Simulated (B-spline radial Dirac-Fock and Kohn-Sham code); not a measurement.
## Form factor and incoherent scattering function of Sc⁺

System: scandium as Sc⁺ in the configuration [Ar] 4s1 4p1 (not the ground configuration).

Input file task.json (cfg lists n, l and occupation; rrms is the nuclear radius in fm):

```json
{"items": [{
  "Z": 21,
  "q": 1,
  "cfg": [[1, 0, 2], [2, 0, 2], [2, 1, 6], [3, 0, 2], [3, 1, 6], [4, 0, 1], [4, 1, 1]],
  "A": 45,
  "rrms": 3.5459,
  "do": ["scatter"],
  "s": [0.0, 0.05, 0.1, 0.15, 0.2, 0.25, 0.3, 0.35, 0.4, 0.45, 0.5, 0.6, 0.7, 0.8, 0.9, 1.0, 1.1, 1.2, 1.4, 1.6, 1.8, 2.0, 2.5, 3.0, 3.5, 4.0, 5.0, 6.0],
  "pz": [0, 0.1, 0.15, 0.21, 0.31, 0.45, 0.66, 0.96, 1.4, 2.0, 3.0, 4.3, 6.3, 9.2, 13.0, 20.0, 29.0, 42.0, 61.0, 88.0, 130.0],
  "hv_scatter": [1000, 5000, 10000, 17479.3, 20000, 50000, 100000, 1000000]
}]}
```

Launch: `python xray_run.py task.json out`

Level of theory: relativistic Hartree-Fock (Dirac-Fock) wave functions, averaged over the configuration; a radial atomic solver. f₀ is the Fourier transform of the spherical electron density, S the Waller-Hartree incoherent function, and s = sin θ/λ.

| s (Å⁻¹) | f₀ | S |
| --- | --- | --- |
| 0 | 20.000 | 0.000 |
| 0.05 | 19.306 | 0.980 |
| 0.1 | 17.776 | 2.621 |
| 0.15 | 16.207 | 3.954 |
| 0.2 | 14.828 | 5.156 |
| 0.25 | 13.564 | 6.308 |
| 0.3 | 12.366 | 7.373 |
| 0.35 | 11.253 | 8.333 |
| 0.4 | 10.264 | 9.191 |
| 0.45 | 9.421 | 9.954 |
| 0.5 | 8.724 | 10.624 |
| 0.6 | 7.698 | 11.717 |
| 0.7 | 7.000 | 12.560 |
| 0.8 | 6.461 | 13.256 |
| 0.9 | 5.980 | 13.874 |
| 1 | 5.510 | 14.440 |
| 1.1 | 5.043 | 14.964 |
| 1.2 | 4.584 | 15.443 |
| 1.4 | 3.736 | 16.261 |
| 1.6 | 3.033 | 16.901 |
| 1.8 | 2.492 | 17.389 |
| 2 | 2.095 | 17.762 |
| 2.5 | 1.534 | 18.382 |
| 3 | 1.279 | 18.781 |
| 3.5 | 1.125 | 19.080 |
| 4 | 0.998 | 19.313 |
| 5 | 0.769 | 19.631 |
| 6 | 0.576 | 19.806 |

f₀ starts at the number of electrons, 20, and has fallen to half at s ≈ 0.42 Å⁻¹. The sum of ⟨r²⟩ over the electrons is 41.06 bohr².

Values without a named source are computed, but for edge energies of neutral atoms, which are taken from tables.
